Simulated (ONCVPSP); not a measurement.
**Sn: ONCV pseudisation with revPBE, scalar-relativistic reference atom.**

| Property | Result |
| --- | --- |
| Element | tin |
| Generator | ONCVPSP 4.0.1 |
| Type | optimised norm-conserving Vanderbilt (ONCV) |
| Functional | revPBE |
| Relativity | scalar-relativistic |
| Frozen core | [Kr] |
| Valence charge | 14 |
| Reference configuration | 4d10 5s2 5p2 |
| Partial waves | 5s: rc 1.55 bohr, ncon 4, nbas 8, qcut 4.5 1/bohr, 2 projectors, debl 4 Ha; 5p: rc 2.50 bohr, ncon 3, nbas 6, qcut 3 1/bohr, 1 projector; 4d: rc 1.50 bohr, ncon 4, nbas 9, qcut 9.9 1/bohr, 2 projectors, debl 2.1 Ha |
| Local potential | polynomial inside 1.00 bohr (lpopt 4, dvloc0 4 Ha) |
| Core correction | polynomial model core, fcfact 0.65 |

All-electron outer shells of the reference configuration (revPBE, scalar-relativistic, ld1.x):

| shell | level (eV) | outermost node (bohr) | outermost maximum (bohr) |
| --- | --- | --- | --- |
| 4s | -133.94 | 0.40 | 0.74 |
| 4p | -89.70 | 0.41 | 0.79 |
| 4d | -25.82 | 0.39 | 0.88 |
| 5s | -10.48 | 0.98 | 2.01 |
| 5p | -3.64 | 1.09 | 2.55 |

Does this generation succeed?

No. ONCVPSP 4.0.1 stopped with "optimize: ERROR ps0norm > uunorm, code will stop": the continuity conditions at rc already need more norm inside rc than the all-electron wave has, so norm conservation cannot be met. It happened in the s channel.

The ONCVPSP run behind this lasted 0.54 s of wall time on one thread (processor not recorded).
